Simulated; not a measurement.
`B[SiH](Br)N=C` + `N#CO` → `BOC#N` + `C=N[SiH2]Br` at 700 K and 1 bar (cleavage of the B–Si bond).

Isolated molecules relaxed with PBE0-D4/def2-TZVP; ΔE leaves out vibrations. CCSD(T)/CBS is the MP2 limit (def2-TZVPP, def2-QZVPP) plus CCSD(T) − MP2 in def2-TZVPP, frozen cores. This one scheme is used for every species. For Br outer-core shells are correlated without core-valence functions, which leaves a few kJ/mol of doubt a bond. Scalar relativity is left out up to krypton. One conformer a species, not always the lowest. Close contacts that the SMILES don't draw, and that count in the energies: Br···B 2.40 Å in `B[SiH](Br)N=C`.

```csv
species,CCSD(T)/CBS energy (Eh),H − E (kJ/mol),S (J/(mol·K))
`B[SiH](Br)N=C`,-2982.95807,241.9,479.0
`N#CO`,-168.48100,90.2,286.3
`BOC#N`,-193.90056,136.3,340.6
`C=N[SiH2]Br`,-2957.59030,190.2,418.9
```

H − E and S are ideal-gas, rigid-rotor, harmonic terms from PBE0-D4/def2-TZVP, for one conformer and one mirror image of each species. 1 Eh = 2625.50 kJ/mol, R = 8.31446 J/(mol·K).

Problem. By hand: ΔE, ΔH, ΔS and ΔG.

Solution. ΔE = (-193.90056) + (-2957.59030) − (-2982.95807) − (-168.48100) = -0.05179 Eh = -136.0 kJ/mol. Δ(H − E) = 136.3 + 190.2 − 241.9 − 90.2 = -5.6, so ΔH = -141.6 kJ/mol. ΔS = 340.6 + 418.9 − 479.0 − 286.3 = -5.8 J/(mol·K). ΔG = -141.6 − 700 × (-5.8)/1000 = -137.5 kJ/mol.

Problem. By hand: the equilibrium constant, and the temperature at which ΔG would vanish if ΔH and ΔS stayed fixed.

Solution. log₁₀ K = −ΔG/(RT ln 10) = 10.3. ΔG = 0 at ΔH/ΔS = 24414 K, far beyond where these terms or the molecules hold.

The number of gas molecules stays the same, so ΔS is small and ΔH decides. A doubt of 5 kJ/mol in ΔE shifts log₁₀ K by 0.4 here. Other conformers and mirror images would add mixing entropy, several J/(mol·K) or more a flexible species. These are equilibria of isolated gas molecules and say nothing of rates. Largest T1 diagnostic: 0.016 (customary marks: 0.02 for closed shells, 0.045 for open ones).

Wall times of runs on species here (4 to 10 atoms): PBE0-D4/def2-TZVPP single point (4 runs), 1.6 to 2.9 s each on 2 to 4 threads; PBE0-D4/def2-TZVP relaxation (4 runs), 15 to 61 s each on 2 to 4 threads; CCSD(T)/def2-QZVPP single point, 18 s on one NVIDIA H100 GPU, with 2 threads; PBE0-D4/def2-TZVP vibrational analysis (4 runs), 22 s to 2.3 min each on 2 to 4 threads. They ran on various AMD EPYC and Arm Neoverse processors (where recorded). Some hosts and some GPUs were shared, and the program was a development build.
